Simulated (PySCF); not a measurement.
Electric field gradients and quadrupole coupling constants

Compound: C4H9NO2Si2.
Cartesian coordinates in Å at the GFN2-xTB level; atoms count from 1:
```xyz
18
C4H9NO2Si2 angstrom
C      3.4239   -0.2562    0.3067
Si     1.8105    0.6208   -0.1450
C      0.3905   -0.5606    0.2086
N      0.5420   -1.7671    0.6826
O     -0.6811   -2.3354    0.8146
C     -1.6145   -1.4591    0.4120
C     -0.9993   -0.3067    0.0129
O     -1.5082    0.8340   -0.4616
Si    -3.0504    1.2824   -0.7427
H      4.2845    0.3800    0.1251
H      3.5485   -1.1650   -0.2742
H      3.4312   -0.5407    1.3545
H      1.7489    0.9706   -1.5709
H      1.5924    1.8283    0.6636
H     -2.6398   -1.7639    0.4567
H     -3.6700    0.3857   -1.7200
H     -2.7912    2.6218   -1.2388
H     -3.8266    1.2375    0.4978
```

Field gradients from the PBE0/pcSseg-1 density (PySCF, non-relativistic), principal values in atomic units, ordered |Vxx| ≤ |Vyy| ≤ |Vzz|:

```json
{"atom": "N4", "Vxx": "0.0968", "Vyy": "1.1630", "Vzz": "-1.2598"}
{"atom": "O5", "Vxx": "-0.7022", "Vyy": "-1.0748", "Vzz": "1.7770"}
{"atom": "O8", "Vxx": "-0.6595", "Vyy": "-1.0172", "Vzz": "1.6767"}
```

**Question.** Find the asymmetry η = (Vxx − Vyy)/Vzz and the couplings χ = eQV/h (234.96 MHz × Q in barn × V in au), with Q(14N) = 0.02044 b, Q(17O) = −0.0256 b.

**Answer.** 
| atom | environment | nucleus | η | χzz (MHz) | χxx (MHz) | χyy (MHz) |
| --- | --- | --- | --- | --- | --- | --- |
| N4 | pyridine-type nitrogen | 14N | 0.85 | -6.05 | 0.46 | 5.59 |
| O5 | ring oxygen | 17O | 0.21 | -10.69 | 4.22 | 6.46 |
| O8 | silyl ether oxygen | 17O | 0.21 | -10.09 | 3.97 | 6.12 |

**Question.** What is Vzz at O5 in SI units (1 au = 9.71736 × 10²¹ V/m²)?

**Answer.** 1.7770 au = 17.268 × 10²¹ V/m².

**Question.** And the gradient at the other heavy atoms, for which no coupling is worked out here?

**Answer.** 
| atom | environment | Vzz (au) | η |
| --- | --- | --- | --- |
| C1 | Si-methyl carbon | -0.016 | 0.83 |
| Si2 | SiH2 silicon | 0.264 | 0.05 |
| C3 | substituted aromatic carbon | 0.259 | 0.76 |
| C6 | aromatic CH next to a ring oxygen | -0.262 | 0.98 |
| C7 | aromatic carbon bearing oxygen | -0.256 | 0.66 |
| Si9 | oxygen-bound silicon | 0.660 | 0.16 |

Were the hydrogens deuterons (Q(2H) = 0.00286 b), χzz would run from 106 kHz (H18, H16, H14 and H13) to 231 kHz (H15).

Isolated species at its GFN2-xTB geometry (one conformer only). GFN2-xTB bond lengths can be off by several hundredths of an ångström, more for odd bonds, and the gradients follow them. The basis is small and wasn't made for field gradients, so the couplings can be 20 % off.

Timing: the PBE0/pcSseg-1 NMR shielding run behind this (18 atoms in its input) needed 77 s of wall time on one thread of Arm Neoverse N1, with a peak memory of 0.95 GiB. The host was shared with other jobs, which can slow a run.
